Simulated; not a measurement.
All-electron atom: La in [Xe] 5d1 6d2 (not the ground configuration).

Method: scalar-relativistic Kohn-Sham, r2SCAN, spin-polarised, spherical densities, finite nucleus; open shells are filled with parallel spins first (spin-orbit coupling, left out, can overturn this in heavy ions); meta-GGA in the generalised Kohn-Sham scheme; Fermi nuclear charge, rms radius 4.855 fm; computed with a radial shooting solver on a logarithmic mesh with Libxc functionals.

Energy parts (hartree):
| part | energy |
|---|---|
| total | -8493.6186 |
| kinetic | 8984.0555 |
| electron-nucleus | -20542.1875 |
| Hartree | 3268.0553 |
| exchange-correlation | -203.5419 |

Orbitals (lengths in bohr, moments of r in powers of bohr; <r^-3> diverges for s and p1/2):
[
 {"orbital": "1s down", "occ.": "1", "eigenvalue (hartree)": "-1426.578", "<r^4>": "1.921e-06", "<r>": "0.02507", "<r^-3>": "-"},
 {"orbital": "1s up", "occ.": "1", "eigenvalue (hartree)": "-1426.578", "<r^4>": "1.921e-06", "<r>": "0.02507", "<r^-3>": "-"},
 {"orbital": "2s up", "occ.": "1", "eigenvalue (hartree)": "-227.9619", "<r^4>": "0.0003188", "<r>": "0.1074", "<r^-3>": "-"},
 {"orbital": "2s down", "occ.": "1", "eigenvalue (hartree)": "-227.9597", "<r^4>": "0.0003188", "<r>": "0.1074", "<r^-3>": "-"},
 {"orbital": "2p up", "occ.": "3", "eigenvalue (hartree)": "-204.2163", "<r^4>": "0.0002331", "<r>": "0.09426", "<r^-3>": "7488"},
 {"orbital": "2p down", "occ.": "3", "eigenvalue (hartree)": "-204.2148", "<r^4>": "0.0002331", "<r>": "0.09426", "<r^-3>": "7488"},
 {"orbital": "3s up", "occ.": "1", "eigenvalue (hartree)": "-49.18120", "<r^4>": "0.01300", "<r>": "0.2846", "<r^-3>": "-"},
 {"orbital": "3s down", "occ.": "1", "eigenvalue (hartree)": "-49.18083", "<r^4>": "0.01300", "<r>": "0.2846", "<r^-3>": "-"},
 {"orbital": "3p up", "occ.": "3", "eigenvalue (hartree)": "-41.55423", "<r^4>": "0.01363", "<r>": "0.2828", "<r^-3>": "1492"},
 {"orbital": "3p down", "occ.": "3", "eigenvalue (hartree)": "-41.55367", "<r^4>": "0.01362", "<r>": "0.2828", "<r^-3>": "1492"},
 {"orbital": "3d up", "occ.": "5", "eigenvalue (hartree)": "-30.60750", "<r^4>": "0.01147", "<r>": "0.2599", "<r^-3>": "203.8"},
 {"orbital": "3d down", "occ.": "5", "eigenvalue (hartree)": "-30.60610", "<r^4>": "0.01147", "<r>": "0.2599", "<r^-3>": "203.8"},
 {"orbital": "4s up", "occ.": "1", "eigenvalue (hartree)": "-10.19806", "<r^4>": "0.3387", "<r>": "0.6545", "<r^-3>": "-"},
 {"orbital": "4s down", "occ.": "1", "eigenvalue (hartree)": "-10.19544", "<r^4>": "0.3389", "<r>": "0.6546", "<r^-3>": "-"},
 {"orbital": "4p up", "occ.": "3", "eigenvalue (hartree)": "-7.70287", "<r^4>": "0.4453", "<r>": "0.6931", "<r^-3>": "314.8"},
 {"orbital": "4p down", "occ.": "3", "eigenvalue (hartree)": "-7.70058", "<r^4>": "0.4456", "<r>": "0.6932", "<r^-3>": "314.7"},
 {"orbital": "4d up", "occ.": "5", "eigenvalue (hartree)": "-4.08055", "<r^4>": "0.7640", "<r>": "0.7678", "<r^-3>": "35.40"},
 {"orbital": "4d down", "occ.": "5", "eigenvalue (hartree)": "-4.07822", "<r^4>": "0.7630", "<r>": "0.7678", "<r^-3>": "35.38"},
 {"orbital": "5s up", "occ.": "1", "eigenvalue (hartree)": "-1.67118", "<r^4>": "11.15", "<r>": "1.569", "<r^-3>": "-"},
 {"orbital": "5s down", "occ.": "1", "eigenvalue (hartree)": "-1.65601", "<r^4>": "10.92", "<r>": "1.561", "<r^-3>": "-"},
 {"orbital": "5p up", "occ.": "3", "eigenvalue (hartree)": "-1.05195", "<r^4>": "20.16", "<r>": "1.801", "<r^-3>": "45.29"},
 {"orbital": "5p down", "occ.": "3", "eigenvalue (hartree)": "-1.02806", "<r^4>": "19.40", "<r>": "1.785", "<r^-3>": "46.56"},
 {"orbital": "5d up", "occ.": "1", "eigenvalue (hartree)": "-0.28595", "<r^4>": "116.9", "<r>": "2.638", "<r^-3>": "2.880"},
 {"orbital": "6s up", "occ.": "0", "eigenvalue (hartree)": "-0.24527", "<r^4>": "556.8", "<r>": "4.099", "<r^-3>": "-"},
 {"orbital": "5d down", "occ.": "0", "eigenvalue (hartree)": "-0.23551", "<r^4>": "105.2", "<r>": "2.563", "<r^-3>": "3.170"},
 {"orbital": "6p up", "occ.": "0", "eigenvalue (hartree)": "-0.13941", "<r^4>": "1724", "<r>": "5.441", "<r^-3>": "4.136"},
 {"orbital": "6d up", "occ.": "2", "eigenvalue (hartree)": "-0.04494", "<r^4>": "9982", "<r>": "8.616", "<r^-3>": "0.2242"}
]

The highest occupied level is 6d up at -1.223 eV. The configuration is held as typed, so some empty levels lie below it. The electron density at the nucleus is 3.646e+05 e/bohr^3 (large components only). The density falls to 0.001 e/bohr^3 at r = 3.98 bohr.

The run behind this took 0.35 s of wall time on one thread (processor not recorded).
